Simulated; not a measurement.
Values are calculated unless marked as measured or tabulated.
Species: Cn. Configuration: [Rn] 5f14 6d10 7s2 (a chosen configuration; the ground configuration is not known).

Level of theory: non-relativistic Kohn-Sham, exchange-only LDA, spin-polarised, spherical densities, point nucleus; relativity is left out, which matters for an element this heavy (a radial shooting solver on a logarithmic mesh with Libxc functionals).

Energy parts (hartree):
total: -40918.1951
kinetic: 40918.1951
electron-nucleus: -97024.7434
Hartree: 15763.8950
exchange: -575.5418

Orbitals (lengths in bohr, moments of r in powers of bohr; <r^-3> diverges for s and p1/2; r(max) is where P^2 peaks):
orbital,occ.,eigenvalue (hartree),<r>,<1/r>,<r^-3>,r(max)
1s,2,-5551.381,0.01349,111.4,-,0.008963
2s,2,-1002.276,0.05605,26.63,-,0.04824
2p,6,-976.1400,0.04715,26.70,51950,0.03723
3s,2,-269.9067,0.1375,10.67,-,0.1288
3p,6,-256.5093,0.1298,10.65,12260,0.1202
3d,10,-231.3774,0.1116,10.63,2278,0.09289
4s,2,-75.96515,0.2838,5.021,-,0.2741
4p,6,-69.35106,0.2806,4.958,3474,0.2695
4d,10,-56.88577,0.2716,4.837,608.4,0.2552
4f,14,-39.29930,0.2499,4.662,172.9,0.2088
5s,2,-18.40758,0.5543,2.484,-,0.5357
5p,6,-15.51001,0.5671,2.403,983.3,0.5437
5d,10,-10.23292,0.5978,2.229,154.2,0.5604
5f,14,-3.47239,0.6803,1.896,33.16,0.5957
6s,2,-2.84751,1.163,1.125,-,1.079
6p,6,-1.88898,1.263,1.029,190.6,1.146
6d,10,-0.41123,1.674,0.7745,18.30,1.368
7s,2,-0.15327,3.441,0.3623,-,2.813

The highest occupied level is 7s at -4.171 eV. The density falls to 0.001 e/bohr^3 at r = 4.78 bohr. Summed over all electrons, <r^2> = 90.74 bohr^2, which gives a Langevin (diamagnetic) susceptibility term of -71.9 x 10^-6 cm^3/mol. The electron density at the nucleus is 1.02e+06 e/bohr^3.

The calculation behind this took 0.52 s of wall time on one thread (processor not recorded).
